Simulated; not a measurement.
Reactions of F2GaI (`[F][Ga]([F])[I]`).

Calculated with an electronic-structure code (gas phase, PBE0-D4/def2-TZVP geometries, no zero-point term in ΔE). CCSD(T)/CBS is the MP2 limit (def2-TZVPP, def2-QZVPP) plus CCSD(T) − MP2 in def2-TZVPP, frozen cores. This one scheme is used for every species, atoms too. No spin–orbit coupling; open shells (•) take unrestricted orbitals. Spin–orbit coupling would lower the free atoms: a little for F; clearly for Ga; strongly for I. def2 core potentials past Kr. For Br, Ga, I, Sn outer-core shells are correlated without core-valence functions, so the limit isn't a true one: a few kJ/mol of doubt a bond, and 10 to 20 or more in all where bonds break to atoms. Scalar relativity is left out up to krypton. One conformer a species, not always the lowest.

Q: Order these by ΔE at CCSD(T)/CBS, lowest first. (An estimate is asked.)
A. `[F][Ga]([F])[I]` + H₂ → `[F][GaH][I]` + H–F
B. `[F][Ga]([F])[I]` + CH₄ → `[CH3][Ga]([F])[I]` + H–F
C. `[F][Ga]([F])[I]` + `CCl` → `[F][GaH][F]` + `ClCI`
D. `[F][Ga]([F])[I]` + `O=C=NB(F)F` → `O=C=[N][Ga]([F])[F]` + `FB(F)I`
E. `[F][Ga]([F])[I]` + HCl → `[F][Ga]([F])[Cl]` + HI
F. `[F][Ga]([F])[I]` + `[CH3][Sn]([F])([F])[Br]` → `[CH3][Ga]([F])[I]` + `[F][Sn]([F])([F])[Br]`
G. `[F][Ga]([F])[I]` + `N=C=O` → `O=C=[N][Ga]([F])[F]` + HI
H. `[F][Ga]([F])[I]` → 2 F• + Ga• + I•

A: E (+5.2 kcal/mol), F (+8.8 kcal/mol), A (+11.0 kcal/mol), G (+13.3 kcal/mol), B (+15.4 kcal/mol), D (+24.6 kcal/mol), C (+40.3 kcal/mol), H (+294.2 kcal/mol).

Largest T1 diagnostic: 0.018, for `N=C=O`.

Wall times of runs on species here (2 to 8 atoms): PBE0-D4/def2-TZVPP single point (18 runs), 0.05 to 7.5 s each; PBE0-D4/def2-TZVP vibrational analysis (18 runs), 0.15 s to 2.7 min each. They ran on 2 to 4 threads of various AMD EPYC and Arm Neoverse processors (where recorded). Some hosts were shared with other jobs. The program was a development build.
